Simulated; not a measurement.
All-electron atom: the rhodium ion Rh4+ in [Ar] 3d10 4s2 4p5 4d6 (not the ground configuration). Calculated with a radial shooting solver on a logarithmic mesh with Libxc functionals: scalar-relativistic Kohn-Sham, LDA (Slater exchange, VWN5 correlation), spin-polarised, spherical densities, finite nucleus; open shells are filled with parallel spins first (spin-orbit coupling, left out, can overturn this in heavy ions); Fermi nuclear charge, rms radius 4.4945 fm.

X-ray form factor f0, the Fourier transform of the density (f0(0) = 41):

sin(theta)/lambda (1/angstrom)  f0 (electrons)
0.05                                    40.578
0.1                                     39.375
0.15                                    37.558
0.2                                     35.354
0.25                                    32.989
0.3                                     30.650
0.4                                     26.498
0.5                                     23.278
0.6                                     20.850
0.8                                     17.300
1                                       14.401
1.25                                    11.272
1.5                                      8.884
2                                        6.265

Run time: the run behind this needed 0.19 s of wall time on one thread (processor not recorded).
